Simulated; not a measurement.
F₆W, charge +2, singlet, at a GFN2-xTB geometry of the parent state (such geometries of metal compounds can be far from the true shape) (a state made from the parent by changing its charge) (core potentials on W); B3LYP/def2-SVP.

The program was given this input:
Input:
```yaml
crystal:
  periodic: [false, false, false]
  atoms:
    - {symbol: W, position_ang: [0.00000000, -0.00000000, -0.00000000]}
    - {symbol: F, position_ang: [1.10915424, -0.45499889, -1.39234928]}
    - {symbol: F, position_ang: [-1.10915424, 0.45499889, 1.39234928]}
    - {symbol: F, position_ang: [-1.16633876, 0.78225540, -1.18474218]}
    - {symbol: F, position_ang: [-0.88617967, -1.59904226, -0.18339327]}
    - {symbol: F, position_ang: [0.88617967, 1.59904226, 0.18339327]}
    - {symbol: F, position_ang: [1.16633876, -0.78225540, 1.18474218]}
basis:
  gaussian:
    orbitals: def2-SVP
hamiltonian:
  xc: b3lyp
total_charge: 2
```

Problem. What does the program print? Leave out banner, timings and long lists.

Solution. 
```
Functional definition: B3LYP
1235 factors; their error is unknown
mean field evaluation 1: about -18063.5233 eV, gradient 1.1e2 eV
mean field evaluation 2: about -17721.4683 eV, gradient 3.4e2 eV
mean field evaluation 4: about -18065.4990 eV, gradient 8.6e1 eV
mean field evaluation 8: about -18068.2962 eV, gradient 7.6e1 eV
mean field evaluation 16: about -18084.3407 eV, gradient 1.5e0 eV
mean field evaluation 32: about -18084.6896 eV, gradient 5.9e-5 eV
mean field evaluation 64: about -18083.8412 eV, gradient 9.4e-1 eV
mean field evaluation 96: about -18083.4012 eV, gradient 3.1e0 eV
mean field evaluation 128: about -18084.0248 eV, gradient 1.6e1 eV
mean field -18084.68955703 eV, -664.6000829781 hartree, gradient 3.4e-5 eV, S^2 0.000000; 14 other end points of the search recorded, 0 dependent functions left out
reference -18084.68986292 eV, -664.6000942193 hartree; 33, 33 occupied and 83, 83 virtual orbitals, 1235 factors
Total energy: -18084.68986292 eV, -664.6000942193 hartree
```
